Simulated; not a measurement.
Program: an electronic-structure code. Geometries: PBE0-D4/def2-TZVP. ΔE: electronic, gas phase. CCSD(T)/CBS is the MP2 limit (def2-TZVPP, def2-QZVPP) plus CCSD(T) − MP2 in def2-TZVPP, frozen cores. This one scheme is used for every species. Scalar relativity is left out up to krypton. One conformer a species, not always the lowest.

`[NH2][Zn][O][SiH3]` + NH₃ → `[NH2][Zn][NH2]` + `O[SiH3]`  (ligand exchange at a Zn–O bond)

`[NH2][Zn][O][SiH3]`:

Cartesian coordinates in Å:
```
N -2.052 0.497 1.971
Zn -0.769 0.455 0.699
O 0.462 0.616 -0.552
Si 1.498 -0.236 -1.463
H -2.903 -0.003 1.747
H -1.760 0.207 2.894
H 2.330 -1.162 -0.638
H 0.783 -1.067 -2.476
H 2.410 0.693 -2.182
```

NH₃:

Z-matrix (Å, degrees):
```
N
H 1 1.013
H 1 1.013 2 107.1
H 1 1.013 2 107.1 3 -114.5
```

`[NH2][Zn][NH2]`:

Cartesian coordinates in Å:
```
N 1.218 -0.222 -1.327
Zn 0.040 -0.003 0.032
N -0.992 0.206 1.505
H 0.862 -0.565 -2.207
H 1.865 0.530 -1.517
H -1.096 -0.585 2.125
H -1.897 0.639 1.389
```

`O[SiH3]`:

```xyz
6

O    -0.893   -0.653    0.647
Si    0.203    0.324   -0.101
H    -0.899   -1.581    0.411
H     1.601   -0.110    0.169
H    -0.018    1.680    0.451
H     0.007    0.341   -1.577
```

```
        level  ΔE (eV)
CCSD/def2-SVP     0.77
HF/def2-TZVPP     0.65
```

Question: What does CCSD(T)/CBS give? (Best estimate.)

Answer: the program gave: +0.52 eV. The listed levels differ from it by 0.25, 0.13 eV.

Largest T1 diagnostic among the species: 0.015.

Leaving LDA and LC-ωPBE aside and taking each functional with its dispersion term where it has one, the values, not all of them listed here, spread over 0.14 eV, from PBE-D4 to BHLYP-D4. LDA lies −0.06 eV from PBE without D4. From PBE to PBE0 (25 % exact exchange), in def2-TZVPP and without D4, ΔE moves by +0.05 eV.

Wall times of runs on species here (4 to 9 atoms): CCSD(T)/def2-SVP single point (2 runs), 0.4 to 0.51 s each on 2 threads; BHLYP-D4/def2-TZVPP single point (4 runs), 0.97 to 3.7 s each on 2 to 4 threads; MP2/def2-QZVPP single point, 4.3 s on 2 threads; PBE0-D4/def2-TZVP vibrational analysis (4 runs), 7.5 s to 1.9 min each on 2 to 4 threads. They ran on AMD EPYC 7R13 or Arm Neoverse V1 (where recorded). Some hosts were shared with other jobs. The program was a development build.
